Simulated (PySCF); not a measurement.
C₅H₇N, SMILES CC1=CCN=C1. Heavy atoms are numbered as in [CH3:1][C:2]1=[CH:3][CH2:4][N:5]=[CH:6]1. Hydrogens are named by the atom that carries them.

Geometry optimised at B3LYP-D3(BJ)/def2-SVP. The values are those of a single conformer.

Level of theory: PBE/def2-TZVP (PySCF).

ESP charges are fitted to the potential on shells at 1.4 to 2.0 van der Waals radii. Atomic charges (e), one atom of each kind:

```csv
atom,Löwdin,meta-Löwdin,Mulliken,ESP fit,IAO
C1 (CH3),-0.27,-0.35,-0.38,-0.80,-0.44
C2,-0.20,(withheld),0.12,0.36,-0.03
C3 (CH),-0.13,(withheld),-0.26,-0.39,-0.18
C4 (CH2),-0.28,-0.13,-0.02,0.17,-0.17
N5,0.10,(withheld),-0.16,-0.56,-0.29
C6 (CH),-0.21,-0.01,-0.15,0.20,-0.02
H on C1,0.14,0.13,0.13,0.20,0.16
H on C3,0.14,(withheld),0.11,0.16,0.15
H on C4,0.16,(withheld),0.12,0.09,0.18
H on C6,0.13,0.12,0.11,0.07,0.15
```

### Question
Complete the blanks. (The exact figures need the calculation; the answer reports its results.)

### Answer

- C2, meta-Löwdin: -0.02
- C3 (CH), meta-Löwdin: -0.15
- N5, meta-Löwdin: -0.26
- H on C3, meta-Löwdin: 0.12
- H on C4, meta-Löwdin: 0.15

Computed Mayer and Wiberg (Löwdin basis) orders of the bonds:
```
bond   Mayer  Wiberg
-----  -----  ------
C1–C2   0.94    1.27
C2–C3   1.70    1.78
C3–C4   1.07    1.23
C4–N5   1.08    1.33
C2–C6   1.06    1.21
N5–C6   1.91    2.15
```
